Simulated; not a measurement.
Species: Md LVIII. Configuration: [Kr] 4d8.

Calculated with a radial shooting solver on a logarithmic mesh with Libxc functionals: non-relativistic Kohn-Sham, LB94 model potential, spin-polarised, spherical densities, point nucleus; open shells are filled with parallel spins first (spin-orbit coupling, left out, can overturn this in heavy ions); relativity is left out, which matters for an element this heavy.

Energy parts (hartree):
kinetic: 29613.3138
electron-nucleus: -64761.5884
Hartree: 5935.1160
(The LB94 potential has no energy functional, so no total or exchange-correlation energy is given.)

Orbitals (lengths in bohr, moments of r in powers of bohr; <r^-3> diverges for s and p1/2):
[
 {"orbital": "1s up", "occ.": "1", "eigenvalue (hartree)": "-4603.306", "<r^2>": "0.0002986", "<r^-3>": "-", "<r^4>": "2.242e-07"},
 {"orbital": "1s down", "occ.": "1", "eigenvalue (hartree)": "-4603.313", "<r^2>": "0.0002986", "<r^-3>": "-", "<r^4>": "2.242e-07"},
 {"orbital": "2s up", "occ.": "1", "eigenvalue (hartree)": "-906.8592", "<r^2>": "0.004547", "<r^-3>": "-", "<r^4>": "0.00003444"},
 {"orbital": "2s down", "occ.": "1", "eigenvalue (hartree)": "-906.7941", "<r^2>": "0.004546", "<r^-3>": "-", "<r^4>": "0.00003443"},
 {"orbital": "2p up", "occ.": "3", "eigenvalue (hartree)": "-883.8681", "<r^2>": "0.003328", "<r^-3>": "37820", "<r^4>": "0.00002121"},
 {"orbital": "2p down", "occ.": "3", "eigenvalue (hartree)": "-883.8331", "<r^2>": "0.003328", "<r^-3>": "37820", "<r^4>": "0.00002120"},
 {"orbital": "3s up", "occ.": "1", "eigenvalue (hartree)": "-315.7441", "<r^2>": "0.02626", "<r^-3>": "-", "<r^4>": "0.001008"},
 {"orbital": "3s down", "occ.": "1", "eigenvalue (hartree)": "-315.7460", "<r^2>": "0.02626", "<r^-3>": "-", "<r^4>": "0.001008"},
 {"orbital": "3p up", "occ.": "3", "eigenvalue (hartree)": "-304.6215", "<r^2>": "0.02380", "<r^-3>": "8991", "<r^4>": "0.0008614"},
 {"orbital": "3p down", "occ.": "3", "eigenvalue (hartree)": "-304.6030", "<r^2>": "0.02380", "<r^-3>": "8984", "<r^4>": "0.0008613"},
 {"orbital": "3d up", "occ.": "5", "eigenvalue (hartree)": "-283.9853", "<r^2>": "0.01780", "<r^-3>": "1645", "<r^4>": "0.0005333"},
 {"orbital": "3d down", "occ.": "5", "eigenvalue (hartree)": "-283.9135", "<r^2>": "0.01781", "<r^-3>": "1644", "<r^4>": "0.0005336"},
 {"orbital": "4s up", "occ.": "1", "eigenvalue (hartree)": "-150.0961", "<r^2>": "0.09984", "<r^-3>": "-", "<r^4>": "0.01370"},
 {"orbital": "4s down", "occ.": "1", "eigenvalue (hartree)": "-149.8994", "<r^2>": "0.09986", "<r^-3>": "-", "<r^4>": "0.01371"},
 {"orbital": "4p up", "occ.": "3", "eigenvalue (hartree)": "-144.8478", "<r^2>": "0.09726", "<r^-3>": "2950", "<r^4>": "0.01321"},
 {"orbital": "4p down", "occ.": "3", "eigenvalue (hartree)": "-144.6540", "<r^2>": "0.09726", "<r^-3>": "2952", "<r^4>": "0.01322"},
 {"orbital": "4d up", "occ.": "5", "eigenvalue (hartree)": "-135.4070", "<r^2>": "0.08962", "<r^-3>": "526.4", "<r^4>": "0.01167"},
 {"orbital": "4d down", "occ.": "3", "eigenvalue (hartree)": "-135.2346", "<r^2>": "0.08957", "<r^-3>": "527.8", "<r^4>": "0.01166"},
 {"orbital": "5s up", "occ.": "0", "eigenvalue (hartree)": "-88.26693", "<r^2>": "0.2786", "<r^-3>": "-", "<r^4>": "0.1032"},
 {"orbital": "5s down", "occ.": "0", "eigenvalue (hartree)": "-88.17453", "<r^2>": "0.2790", "<r^-3>": "-", "<r^4>": "0.1035"},
 {"orbital": "5p up", "occ.": "0", "eigenvalue (hartree)": "-85.65833", "<r^2>": "0.2789", "<r^-3>": "1313", "<r^4>": "0.1043"},
 {"orbital": "5p down", "occ.": "0", "eigenvalue (hartree)": "-85.56864", "<r^2>": "0.2792", "<r^-3>": "1313", "<r^4>": "0.1045"}
]

The highest occupied level is 4d down at -3679.9 eV. Summed over all electrons, <r^2> = 1.903 bohr^2, which gives a Langevin (diamagnetic) susceptibility term of -1.51 x 10^-6 cm^3/mol. For comparison, the ionisation energy in NIST's Atomic Spectra Database is 3675 eV (theoretical). In exact Kohn-Sham theory the highest level is minus the ionisation energy, but local and semilocal functionals leave it too shallow, through self-interaction and a potential that decays too fast; potentials with the right tail come closer. The spin density at the nucleus is -0.909 e/bohr^3 (1s 0.690, 2s -6.734, 3s 5.587, 4s -0.451). Spin moment in Bohr magnetons: 2.

The calculation behind this took 0.27 s of wall time on one thread (processor not recorded).
